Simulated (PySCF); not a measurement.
## Spinor energies of Lr⁶⁸⁺ (lawrencium, charge +68)

Start: [Ar] 3d10 4s2 4p5; 4p1/2 filled at m_j = -1/2, +1/2; 4p3/2 filled at m_j = -1/2, +1/2, +3/2. Calculated with PySCF 2.14 in an even-tempered Gaussian basis (15 s from 14 bohr⁻², ratio 2.8; 14 p from 18 bohr⁻², ratio 2.8; 9 d from 31 bohr⁻², ratio 2.8; 4 f from 75 bohr⁻², ratio 3): generalised Hartree-Fock with the X2C-1e Hamiltonian and a Gaussian nucleus; spin-orbit coupling (SO) screened by Boettger's factors.

```
spinor shell  electrons  ε, screened SO (eV)  weight of nominal j (screened SO)  rms radius, screened SO (bohr)
       1s1/2          2            -158320.8                              1.000                          0.0127
       2s1/2          2             -34676.2                              1.000                          0.0516
       2p1/2          2             -33710.4                              1.000                          0.0427
       2p3/2          4             -26874.8                              1.000                          0.0537
       3s1/2          2             -12196.4                              1.000                           0.131
       3p1/2          2             -11772.0                              1.000                           0.124
       3p3/2          4             -10070.4                              1.000                           0.144
       3d3/2          4              -9448.7                              1.000                           0.123
       3d5/2          6              -9124.9                              1.000                           0.128
       4s1/2          2              -5816.6                              1.000                           0.274
       4p1/2          2              -5636.4                              1.000                           0.264
       4p3/2          3              -5066.4                              1.000                           0.288
```

| quantity | screened SO |
| --- | --- |
| E (hartree) | -33540.93695 |
| M_J | 3/2 |
| ⟨J²⟩ | 3.750 |
| ⟨L²⟩ | 2.314 |
| ⟨S²⟩ | 1.064 |

Each row is a mean over spinors that exchange with the open shell spreads, by up to 19.599 eV (4s1/2).

Breit and QED terms are absent; they matter most for the inner s and p1/2 levels.

Densities and radii are taken from the X2C orbitals without a picture-change correction, which distorts them close to the nucleus.
